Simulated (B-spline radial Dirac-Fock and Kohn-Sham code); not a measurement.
X-ray scattering factor of Cf⁴⁹⁺

System: Cf⁴⁹⁺, 1s2 2s2 2p6 3s2 3p6 3d10 4s2 4p6 4d10 4f3.

These are calculated numbers from a B-spline atomic structure program; the model is Dirac-Fock orbitals of the configuration average with a finite nucleus. f₀ is the Fourier transform of the spherical electron density, S the Waller-Hartree incoherent function, and s = sin θ/λ.

```csv
s (Å⁻¹),f₀,S
0,49.000,0.000
0.04,48.972,0.022
0.05,48.956,0.034
0.07,48.914,0.067
0.09,48.858,0.111
0.11,48.787,0.165
0.14,48.656,0.266
0.18,48.434,0.438
0.23,48.081,0.709
0.29,47.551,1.113
0.38,46.552,1.866
0.48,45.183,2.878
0.62,42.885,4.531
0.79,39.665,6.759
1.01,35.170,9.743
1.3,29.401,13.494
1.67,23.317,17.757
2.13,18.293,22.328
2.73,14.703,27.193
3.5,11.752,31.707
4.49,8.540,35.615
5.75,5.972,39.035
7.37,4.627,42.007
```

f₀ starts at the number of electrons, 49, and has fallen to half at s ≈ 1.60 Å⁻¹. The sum of ⟨r²⟩ over the electrons is 2.391 bohr².
